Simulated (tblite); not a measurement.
A geometry optimisation, step by step.

Species: C₄H₉BO₂S.
Bonds: C1–C2, C2–B3, B3–O4, O4–C5, C5–O6, O6–C7, C7–S8, B3–S8. Hydrogens: H9, H10, H11 on C1; H12, H13 on C2; H14, H15 on C5; H16, H17 on C7.

Computed with GFN2-xTB (tblite), gas phase: L-BFGS steps from a force-field or distance-geometry start until the largest atomic force falls under 0.01 eV/Å. 4 of its 98 geometries are shown.

Step 0: E = -701.4233 eV, largest atomic force 2.428 eV/Å
```
atom  x, y, z in Å  |  force x, y, z in eV/Å
C1      2.651    0.598   -0.172    0.391   0.520   0.050
C2      1.375    0.007    0.428    0.180  -0.790   0.151
B3      0.248   -0.182   -0.660   -1.419  -1.051   0.033
O4     -0.446   -1.462   -0.812    0.266   2.004   1.344
C5     -1.615   -1.420   -0.002   -0.611  -0.424  -1.087
O6     -2.556   -0.482   -0.525    1.143   0.362   1.373
C7     -2.127    0.845   -0.246   -1.148  -0.487   0.284
S8     -0.698    1.321   -1.282    0.544  -0.273   0.234
H9      2.438    1.604   -0.592    0.188  -0.691   0.183
H10     3.037   -0.060   -0.966   -0.138   0.393   0.374
H11     3.414    0.704    0.616   -0.207  -0.019  -0.411
H12     0.999    0.664    1.245    0.246  -0.303  -0.514
H13     1.613   -0.987    0.890   -0.096   0.748  -0.245
H14    -2.085   -2.420   -0.056    0.080   0.358  -0.264
H15    -1.393   -1.243    1.076    0.099   0.314  -0.484
H16    -1.900    0.991    0.850    0.101  -0.262  -0.853
H17    -2.962    1.534   -0.481    0.382  -0.398  -0.166
```

Step 32: E = -702.6699 eV, largest atomic force 0.231 eV/Å
```
atom  x, y, z in Å  |  force x, y, z in eV/Å
C1      2.751    0.670   -0.348    0.075   0.035  -0.099
C2      1.710   -0.068    0.499    0.135  -0.022  -0.065
B3      0.200   -0.055   -0.005   -0.018  -0.164   0.067
O4     -0.549   -1.105    0.357    0.145  -0.158  -0.085
C5     -1.869   -1.410    0.044   -0.157   0.000   0.042
O6     -2.521   -0.494   -0.784    0.117   0.017   0.044
C7     -2.289    0.819   -0.380    0.047   0.032   0.006
S8     -0.583    1.359   -0.841   -0.087   0.090   0.107
H9      2.372    1.601   -0.763   -0.128   0.024   0.120
H10     3.051    0.042   -1.183   -0.017   0.001  -0.070
H11     3.643    0.892    0.235   -0.043  -0.020   0.019
H12     1.701    0.345    1.511    0.024   0.136  -0.003
H13     2.060   -1.095    0.616   -0.120  -0.067   0.055
H14    -1.895   -2.377   -0.478    0.020   0.085  -0.019
H15    -2.412   -1.504    1.002   -0.012   0.005   0.045
H16    -2.378    0.919    0.711   -0.035   0.068  -0.085
H17    -3.000    1.473   -0.883    0.055  -0.064  -0.078
```

Step 65: E = -702.7947 eV, largest atomic force 0.051 eV/Å
```
atom  x, y, z in Å  |  force x, y, z in eV/Å
C1      2.654    0.651   -0.420    0.000   0.002  -0.028
C2      1.781   -0.092    0.599    0.020   0.003  -0.038
B3      0.232   -0.097    0.230    0.034  -0.035   0.016
O4     -0.453   -1.248    0.303   -0.026   0.021   0.015
C5     -1.816   -1.403    0.026    0.017  -0.018  -0.004
O6     -2.315   -0.495   -0.899   -0.012  -0.007   0.013
C7     -2.289    0.818   -0.444   -0.007   0.023   0.014
S8     -0.574    1.464   -0.239   -0.027   0.039  -0.012
H9      2.265    1.651   -0.595    0.004  -0.008   0.021
H10     2.666    0.119   -1.369   -0.011   0.010  -0.001
H11     3.677    0.734   -0.061    0.010  -0.012   0.000
H12     1.916    0.395    1.568   -0.037   0.009   0.019
H13     2.153   -1.112    0.711   -0.022  -0.018  -0.001
H14    -1.960   -2.397   -0.412    0.036   0.001  -0.004
H15    -2.370   -1.333    0.982    0.004  -0.007  -0.001
H16    -2.794    0.919    0.526   -0.011   0.018  -0.006
H17    -2.779    1.437   -1.196    0.027  -0.020  -0.002
```

Step 97: E = -702.7985 eV, largest atomic force 0.009 eV/Å
```
atom  x, y, z in Å  |  force x, y, z in eV/Å
C1      2.653    0.651   -0.421    0.000   0.000   0.000
C2      1.781   -0.086    0.601   -0.002   0.001   0.000
B3      0.229   -0.080    0.244   -0.003  -0.001  -0.007
O4     -0.452   -1.230    0.331   -0.001  -0.003   0.003
C5     -1.807   -1.407    0.037   -0.003  -0.002  -0.002
O6     -2.309   -0.505   -0.893    0.005   0.003  -0.001
C7     -2.293    0.815   -0.454   -0.005   0.001   0.002
S8     -0.585    1.475   -0.237   -0.004   0.002   0.002
H9      2.318    1.680   -0.529    0.002   0.000   0.002
H10     2.591    0.169   -1.394   -0.002   0.000   0.001
H11     3.694    0.653   -0.105   -0.001   0.003   0.002
H12     1.924    0.393    1.573    0.003  -0.004  -0.001
H13     2.134   -1.114    0.705    0.002   0.003  -0.002
H14    -1.923   -2.400   -0.410    0.001  -0.007   0.004
H15    -2.374   -1.352    0.985   -0.002   0.004  -0.003
H16    -2.817    0.931    0.503    0.007   0.004   0.004
H17    -2.770    1.419   -1.225    0.003  -0.003  -0.004
```

Q: Summarise the path.

A: The energy falls by 1.3752 eV from step 0 to step 97; nine tenths of that is first reached at step 31. It falls at every step. The largest force goes from 2.428 to 0.009 eV/Å. Among the bonds B3–O4 changes most, from 1.464 to 1.340 Å; the atoms move by 0.728 Å rms after alignment.

Q: Follow the three bonds and two angles with the largest change from start to end.

A: 
| step | E above end (eV) | largest force (eV/Å) | B3–O4 (Å) | B3–S8 (Å) | C5–O6 (Å) | B3–O4–C5 (°) | B3–S8–C7 (°) |
| --- | --- | --- | --- | --- | --- | --- | --- |
| 0 | 1.3752 | 2.428 | 1.464 | 1.881 | 1.428 | 107.7 | 89.9 |
| 4 | 0.9816 | 0.500 | 1.366 | 1.840 | 1.387 | 113.9 | 89.0 |
| 8 | 0.8853 | 0.704 | 1.352 | 1.845 | 1.387 | 119.2 | 89.5 |
| 13 | 0.5266 | 0.583 | 1.344 | 1.840 | 1.391 | 131.5 | 92.7 |
| 17 | 0.4020 | 0.317 | 1.341 | 1.847 | 1.393 | 128.7 | 92.3 |
| 21 | 0.3394 | 0.330 | 1.341 | 1.828 | 1.394 | 130.0 | 93.8 |
| 25 | 0.2607 | 0.489 | 1.338 | 1.826 | 1.399 | 128.9 | 92.9 |
| 30 | 0.1495 | 0.366 | 1.338 | 1.825 | 1.391 | 131.3 | 93.0 |
| 34 | 0.1062 | 0.231 | 1.339 | 1.833 | 1.395 | 128.9 | 93.2 |
| 38 | 0.0799 | 0.213 | 1.337 | 1.822 | 1.389 | 128.1 | 94.0 |
| 42 | 0.0516 | 0.235 | 1.337 | 1.827 | 1.392 | 127.6 | 94.9 |
| 46 | 0.0312 | 0.212 | 1.338 | 1.823 | 1.387 | 127.5 | 96.3 |
| 51 | 0.0170 | 0.103 | 1.337 | 1.825 | 1.392 | 126.6 | 97.4 |
| 55 | 0.0133 | 0.078 | 1.339 | 1.818 | 1.388 | 126.0 | 97.8 |
| 59 | 0.0093 | 0.093 | 1.339 | 1.822 | 1.388 | 125.7 | 98.0 |
| 63 | 0.0047 | 0.060 | 1.341 | 1.822 | 1.389 | 125.7 | 97.9 |
| 67 | 0.0030 | 0.045 | 1.340 | 1.819 | 1.389 | 125.7 | 98.3 |
| 72 | 0.0017 | 0.038 | 1.340 | 1.821 | 1.389 | 125.8 | 98.2 |
| 76 | 0.0011 | 0.029 | 1.340 | 1.819 | 1.389 | 125.7 | 98.1 |
| 80 | 0.0008 | 0.023 | 1.340 | 1.820 | 1.390 | 125.8 | 98.1 |
| 84 | 0.0006 | 0.022 | 1.340 | 1.819 | 1.389 | 125.8 | 98.2 |
| 89 | 0.0004 | 0.025 | 1.340 | 1.819 | 1.390 | 125.9 | 98.2 |
| 93 | 0.0001 | 0.023 | 1.340 | 1.820 | 1.390 | 125.9 | 98.2 |
| 97 | 0.0000 | 0.009 | 1.340 | 1.820 | 1.389 | 126.0 | 98.0 |

What follows is the cost of the whole relaxation. Hardware: one thread, Arm Neoverse N1 (aarch64), no GPU, shared host with 64 logical CPUs at a one-minute load of 58. Cost: 1.1 s.
